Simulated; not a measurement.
Fr7+, configuration [Hg] (the NIST ground configuration). All-electron calculation, Dirac Kohn-Sham, PBE, spin-unpolarised, spherical densities, finite nucleus; Fermi nuclear charge, rms radius 5.6951 fm. Program: a radial shooting solver on a logarithmic mesh with Libxc functionals.

X-ray form factor f0, the Fourier transform of the density (f0(0) = 80):

sin(theta)/lambda (1/angstrom),f0 (electrons)
0.05,79.461
0.1,77.906
0.15,75.497
0.2,72.465
0.25,69.056
0.3,65.493
0.4,58.542
0.5,52.378
0.6,47.161
0.8,39.053
1,32.924
1.25,26.839
1.5,22.129
2,16.391

Cost: the calculation behind this needed 0.16 s of wall time on one thread (processor not recorded).
